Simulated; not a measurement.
Reactions of CH₄BF₃Si (`CB[Si](F)(F)F`).

Computed with an electronic-structure code on PBE0-D4/def2-TZVP structures; ΔE is electronic, products minus reactants. CBS: MP2 limit from def2 TZ/QZ plus the TZ coupled-cluster correction, frozen cores. This one scheme is used for every species. Functionals use def2-TZVPP. Elements past krypton have def2 core potentials. For Ga, Te outer-core shells are correlated without core-valence functions, which leaves a few kJ/mol of doubt a bond. Scalar relativity is left out up to krypton. One conformer a species, not always the lowest.

```
                                                            reaction  CCSD/CBS(def2) (kcal/mol)  ωB97X-V (kcal/mol)  PBE-D4 (kcal/mol)  r2SCAN-D4 (kcal/mol)  CCSD(T)/CBS(def2) (kcal/mol)
                      `CB[Si](F)(F)F` + `BS` → `BSBC` + `F[SiH](F)F`                      -21.9               -20.3              -19.3                 -21.3                         -22.3
                   `CB[Si](F)(F)F` + H₂Te → `CB[TeH]` + `F[SiH](F)F`                      -23.7               -20.9              -22.1                 -23.3                         -24.7
          `CB[Si](F)(F)F` + `O[SiH2]F` → `CBO[SiH2]F` + `F[SiH](F)F`                      -38.6               -37.1              -34.5                 -37.7                         -38.4
                       `CB[Si](F)(F)F` + H₂O → `O[Si](F)(F)F` + `BC`                      -31.6               -30.2              -25.4                 -31.3                         -30.8
                    `CB[Si](F)(F)F` + CH₃OH → `CO[Si](F)(F)F` + `BC`                      -32.5               -30.6              -25.6                 -31.4                         -31.8
         `CB[Si](F)(F)F` + `CNB(F)S` → `CN(C)B(F)S` + `B[Si](F)(F)F`                       18.5                18.5               20.5                  20.5                          18.3
                          `CB[Si](F)(F)F` + H₂ → `F[SiH](F)F` + `BC`                      -10.2                -8.5               -5.2                  -7.5                          -9.1
      `CB[Si](F)(F)F` + `O[SiH](O)F` → `CBO[SiH](O)F` + `F[SiH](F)F`                      -38.6               -37.2              -34.7                 -37.7                         -38.4
            `CB[Si](F)(F)F` + `C[SiH3]` → `CB[SiH2]C` + `F[SiH](F)F`                        0.6                 1.7                1.5                   1.0                           0.5
`CB[Si](F)(F)F` + `[OH][GaH][OH]` → `C[O][GaH][OH]` + `B[Si](F)(F)F`                       27.8                27.0               29.4                  29.2                          28.1
```

Largest T1 diagnostic: 0.015, for `BS`.

Wall-clock times of runs on species here (2 to 13 atoms): PBE0-D4/def2-TZVPP single point (23 runs), 0.05 to 3 s each on 2 to 4 threads, plus one NVIDIA H100 GPU for one of the runs; r2SCAN-D4/def2-TZVPP single point (23 runs), 0.2 to 4.5 s each on 2 to 4 threads, plus one NVIDIA H100 GPU for one of the runs; PBE0-D4/def2-TZVP relaxation (23 runs), 0.15 to 56 s each on 2 to 4 threads, plus one NVIDIA H100 GPU for 2 of the runs; PBE0-D4/def2-TZVP vibrational analysis (18 runs), 0.15 s to 2.4 min each on 2 to 4 threads, plus one NVIDIA H100 GPU for one of the runs. They ran on various AMD EPYC, Arm Neoverse and Intel Xeon processors (where recorded). Some hosts and some GPUs were shared, and the program was a development build.
